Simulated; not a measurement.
Reactions of C$_{2}$H$_{10}$N$_{2}$Si (`CN[SiH](C)N`).

Isolated molecules relaxed with PBE0-D4/def2-TZVP; ΔE leaves out vibrations. CBS: MP2 limit from def2 TZ/QZ plus the TZ coupled-cluster correction, frozen cores. This one scheme is used for every species. DFT in def2-TZVPP. For Br outer-core shells are correlated without core-valence functions, which leaves a few kJ/mol of doubt a bond. Scalar relativity is left out up to krypton. Each species was taken in one conformer, which may not be the lowest.

```
                                                                            reaction  ωB97M-V (kJ/mol)  CCSD(T)/CBS(def2) (kJ/mol)
`CN[SiH](C)N` + `O[SiH2][Al]([OH])[OH]` → `C[SiH](N)[SiH2]O` + `C[NH][Al]([OH])[OH]`                -7                          -8
                        `CN[SiH](C)N` + `CB(N)[SiH3]` → `CNB(C)[SiH3]` + `CN[SiH2]N`                85                          82
         `CN[SiH](C)N` + `F[SiH2][CH2][AlH2]` → `C[SiH](N)[CH2][AlH2]` + `CN[SiH2]F`                -1                          -1
                     `CN[SiH](C)N` + `FC(Br)(Br)Br` → `CN[SiH](N)F` + `CC(Br)(Br)Br`              -219                        -237
                        `CN[SiH](C)N` + `CC[BH][AlH2]` → `C[SiH](N)[AlH2]` + `CCBNC`              -102                        -105
                                         `CN[SiH](C)N` + NH₃ → `C[SiH](N)N` + CH₃NH₂                 3                           4
                               `CN[SiH](C)N` + `BCC(B)O` → `CN[SiH](N)O` + `BCC(B)C`              -173                        -177
                    `CN[SiH](C)N` + `[OH][AlH][SH]` → `C[S][AlH][OH]` + `C[SiH](N)N`               -19                         -22
                                                      `CN[SiH](C)N` → `CN(C)N[SiH3]`               294                         298
             `CN[SiH](C)N` + `N[SiH]([SiH3])Br` → `C[SiH](N)Br` + `CN[SiH](N)[SiH3]`                 3                           3
```

Largest T1 diagnostic: 0.013, for `O[SiH2][Al]([OH])[OH]`.

Wall times of runs on species here (4 to 15 atoms): PBE0-D4/def2-TZVPP single point (28 runs), 0.46 to 13 s each on 2 to 4 threads, plus one NVIDIA H100 GPU for one of the runs; PBE0-D4/def2-TZVP vibrational analysis (19 runs), 7.5 s to 5 min each on 2 to 4 threads, plus one NVIDIA H100 GPU for one of the runs. They ran on various AMD EPYC, Arm Neoverse and Intel Xeon processors (where recorded). Some hosts and some GPUs were shared with other jobs. The program was a development build.
